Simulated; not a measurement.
Values are calculated unless marked as measured or tabulated.
Q: The fermium ion Fm7+ is in [Rn] 5f(5/2: 6, 7/2: 1). Code: a radial shooting solver on a logarithmic mesh with Libxc functionals. Model: Dirac Kohn-Sham, PBE, spin-unpolarised, spherical densities, finite nucleus; Fermi nuclear charge, rms radius of each element as measured or else 0.836 A^(1/3) + 0.57 fm. Sub-shells are occupied by j as written (lower j first in brackets). One electron is removed from 5f7/2, 5f5/2, 6p1/2, 6p3/2 in turn, with full relaxation. Which removal costs least, and what does each cost?

A: 5f7/2 116.95 eV; 6p3/2 118.40 eV; 5f5/2 119.63 eV; 6p1/2 139.61 eV. The 5f7/2 electron leaves first.

Time and hardware: 5 timed runs behind this took 0.24 s of wall time each, on one thread (processor not recorded).
